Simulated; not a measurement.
```yaml
crystal:
  periodic: [false, false, false]
  atoms:
    - {symbol: Al, position_ang: [1.096327, 1.788365, -1.024572]}
    - {symbol: H, position_ang: [2.622023, 1.565424, -1.438964]}
    - {symbol: H, position_ang: [0.201941, 2.989584, -1.577954]}
    - {symbol: O, position_ang: [0.396388, 0.706552, 0.067713]}
    - {symbol: C, position_ang: [-0.199134, -0.227719, 0.909835]}
    - {symbol: C, position_ang: [-0.802279, -1.391853, 0.128537]}
    - {symbol: H, position_ang: [0.554208, -0.619386, 1.634829]}
    - {symbol: H, position_ang: [-0.996844, 0.263089, 1.517605]}
    - {symbol: H, position_ang: [-1.271940, -2.124833, 0.816016]}
    - {symbol: H, position_ang: [-1.579528, -1.031031, -0.575789]}
    - {symbol: H, position_ang: [-0.021152, -1.918193, -0.457258]}
basis:
  gaussian: {orbitals: aug-cc-pVDZ}
magnetization: {spin_polarized: false, initial_magnetization: 2}
hamiltonian: {xc: {name: SVWN5}}
scf: {omitted_lower_state_checks: [starts]}
output: {forces: true}
```

```sh
$ dft run in.yaml --threads 2 --pin off --events-out ev --progress --plain --max-ram 31744MiB --backend cpu
```

It prints (some lines left out):

```
Functional definition: SVWN5
1417 factors; their error is unknown
mean field evaluation 1: about -10738.3506 eV, gradient 9.5e1 eV
mean field evaluation 2: about -10339.0130 eV, gradient 2.9e2 eV
mean field evaluation 4: about -10747.6600 eV, gradient 7.5e1 eV
mean field evaluation 8: about -10764.2914 eV, gradient 1.2e0 eV
mean field evaluation 16: about -10764.2568 eV, gradient 6.3e-2 eV
mean field -10764.25681648 eV, -395.5791417302 hartree, gradient 1.3e-5 eV, S^2 2.000000; 0 other end points of the search recorded, 0 dependent functions left out
reference -10764.25692356 eV, -395.5791456654 hartree; 21, 19 occupied and 138, 140 virtual orbitals, 1417 factors
Total energy: -10764.25692356 eV, -395.5791456654 hartree
Atom 0 at     1.096327     1.788365    -1.024572 Å, force     0.381532     0.582656    -0.665741 eV/Å
Atom 1 at     2.622023     1.565424    -1.438964 Å, force     0.368990    -0.070934    -0.077784 eV/Å
Atom 2 at     0.201941     2.989584    -1.577954 Å, force    -0.232886     0.282793    -0.113376 eV/Å
Atom 3 at     0.396388     0.706552     0.067713 Å, force    -1.005954    -1.502690     1.873084 eV/Å
Atom 4 at    -0.199134    -0.227719     0.909835 Å, force     0.034839    -0.183831    -1.519276 eV/Å
Atom 5 at    -0.802279    -1.391853     0.128537 Å, force     0.147920     0.311296     0.227450 eV/Å
Atom 6 at     0.554208    -0.619386     1.634829 Å, force     0.130721     0.225882     0.116690 eV/Å
Atom 7 at    -0.996844     0.263089     1.517605 Å, force     0.110623     0.236943     0.107344 eV/Å
Atom 8 at    -1.271940    -2.124833     0.816016 Å, force     0.024705     0.047165     0.030094 eV/Å
Atom 9 at    -1.579528    -1.031031    -0.575789 Å, force     0.040585     0.021573     0.011335 eV/Å
Atom 10 at    -0.021152    -1.918193    -0.457258 Å, force    -0.001075     0.049148     0.010181 eV/Å
Dipole moment:    -0.321258    -0.504896     0.426761 e Å
Checks for a lower state left out: starts
```

Hardware: 2 threads of AMD EPYC 7R13 on a shared host. Wall time 2.6 s.

With spin_polarized false and unpaired electrons the run is restricted open-shell.
